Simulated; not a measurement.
## A basis-limit estimate, worked out

The pair of CH2O (SMILES C=O, atoms 1–4) and SiH3F (SMILES [SiH3]F, atoms 5–9), both closed shells, in one local arrangement (a lower one may exist), relaxed at PBE0-D4/def2-TZVP:

C1  (-0.143, 0.036, -2.048)
O2  (-0.128, -0.871, -1.265)
H3  (-0.079, 1.089, -1.717)
H4  (-0.223, -0.143, -3.138)
Si5  (0.113, -0.070, 1.638)
F6  (0.095, 1.277, 0.761)
H7  (1.290, -0.884, 1.266)
H8  (-1.159, -0.799, 1.448)
H9  (0.234, 0.365, 3.054)
(Å)

Both fragments are computed in the basis of the whole pair.

Basis: def2-TZVPPD and def2-QZVPPD; cores frozen in the correlated methods.

Energies in eV:

| quantity | pair | first fragment | second fragment |
| --- | --- | --- | --- |
| Hartree–Fock, triple zeta (X = 3) | -13718.70593 | -3099.87264 | -10618.75961 |
| Hartree–Fock, quadruple zeta (X = 4) | -13719.21830 | -3100.00577 | -10619.13818 |
| MP2 correlation, X = 3 | -21.31656 | -10.75656 | -10.49655 |
| MP2 correlation, X = 4 | -22.94730 | -11.50296 | -11.37090 |
| CCSD(T) correlation, X = 3 | -22.94001 | -11.48854 | -11.38236 |

Question: Work out the interaction energy at the basis limit: extrapolate Hartree–Fock as E(X) = E∞ + A exp(−7.88 √X) and the MP2 correlation as E(X) = E∞ + B X^−2.97 (the exponents that Neese and Valeev fitted for def2-TZVPP and QZVPP, reused here for the diffuse sets), then add CCSD(T) − MP2 in triple zeta.

Answer: Each step is linear, so take the differences first (pair − first fragment − second fragment): Hartree–Fock -0.07368 (X = 3) and -0.07435 (X = 4); MP2 correlation -0.06345 and -0.07344; CCSD(T) correlation -0.06911.
Two points give E∞ = E(4) + w [E(4) − E(3)], with w = 1/(exp(7.88 (2 − √3)) − 1) = 0.1377 for Hartree–Fock and w = 1/((4/3)^2.97 − 1) = 0.7407 for the correlation.
Hartree–Fock: -0.07435 + 0.1377 × (-0.00067) = -0.0744 eV.
MP2 correlation: -0.07344 + 0.7407 × (-0.00999) = -0.0808 eV.
CCSD(T) − MP2: -0.06911 − (-0.06345) = -0.0057 eV.
Sum: -0.0744 + (-0.0808) + (-0.0057) = -0.1609 eV, or -3.71 kcal/mol. Plain CCSD(T) in triple zeta gives -0.1428 eV, so the larger basis shifts the result by -0.0181 eV.

No T1 diagnostic of these runs exceeds 0.017.

For scale, one of the runs: CCSD(T)/def2-TZVPPD, 250 basis functions, launched by `dft run in.yaml --threads 4 --pin off --events-out ev --progress --plain --max-ram 9574MiB`. Time: 2.2 min of wall clock on 4 CPU threads of an Arm Neoverse V1; the host was shared. Peak host memory: 5.3 GiB.
